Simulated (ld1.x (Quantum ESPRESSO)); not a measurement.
**PBE TM dataset for F (Z = 9), scalar-relativistic all-electron reference.**

| Item | Value |
| --- | --- |
| Element | fluorine |
| Generator | ld1.x (Quantum ESPRESSO) 7.5 |
| Type | norm-conserving Troullier–Martins (Kleinman–Bylander form) |
| Functional | PBE |
| Relativity | scalar-relativistic |
| Frozen core | [He] |
| Valence charge | 7 |
| Reference configuration | 2s2 2p3 (charge +2) |
| Partial waves | 2s (bound): rc 0.50 bohr; 3d channel at 0.45 Ry: rc 1.90 bohr; 2p (bound): rc 1.70 bohr |
| Local potential | the p channel |
| Core correction | Bessel-smoothed model core inside 0.50 bohr |

**Question.** Does the generator finish with these settings?

**Answer.** Yes, a potential is produced and its reference levels are reproduced.

**Question.** Does the potential have ghost states?

**Answer.** No extra level below or beside the all-electron valence levels (s, d, p, f tested).

**Question.** Tests: 2s2 2p5; 2s2 2p4; 2s2 2p2; 2s2 2p5.3; 2s1 2p5; 2s1 2p6; 2s2 2p1. Which has the largest error in its energy relative to the reference configuration, and how large is it?

**Answer.** 2s2 2p1, with +2013 meV (all-electron minus pseudo) on +146.44 eV.

The run behind this needed 3.6 s of wall time on one thread (processor not recorded).
